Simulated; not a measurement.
Relaxations of different proposals for one formula. [AlH2]+, drawn as [AlH2+]. Multiplicity 1 throughout.

Atoms are numbered as in this geometry, which each start damages in one way:

```xyz
3

Al     0.0001     0.0006     0.0001
H      0.2774    -1.4976     0.0932
H     -0.2775     1.4970    -0.0933
```
Charge +1, spin multiplicity 1.

Calculation: PBE/def2-TZVP, restricted.

```
                                          start  first stationary point  final structure  point group  ΔE (kcal/mol)
-  --------------------------------------------  ----------------------  ---------------  -----------  -------------
A                bond Al1-H2 stretched by 0.9 A                 minimum       same bonds          D∞h            0.0
B                all coordinates scaled by 1.25                 minimum       same bonds          D∞h            0.0
C  every atom displaced at random, sigma 0.40 A                 minimum       same bonds          D∞h            0.0
D  every atom displaced at random, sigma 0.20 A                 minimum       same bonds          D∞h            0.0
E                bond Al1-H3 stretched by 0.5 A                 minimum       same bonds          D∞h            0.0
F  every atom displaced at random, sigma 0.10 A                 minimum       same bonds          D∞h            0.0
G                all coordinates scaled by 0.88                 minimum       same bonds          D∞h            0.0
```

ΔE is the electronic energy of the final structure above the lowest one found. Bonds are judged by distance (1.2 times the sum of covalent radii, 1.32 for bridging hydrogen, 1.5 where pieces are held stiffly; atoms across a flat four-ring of two O, N, S or halogen bridges, and doubly bridged s-block atoms, are not joined). An optimiser finds the nearest stationary point, so a lower structure may exist.
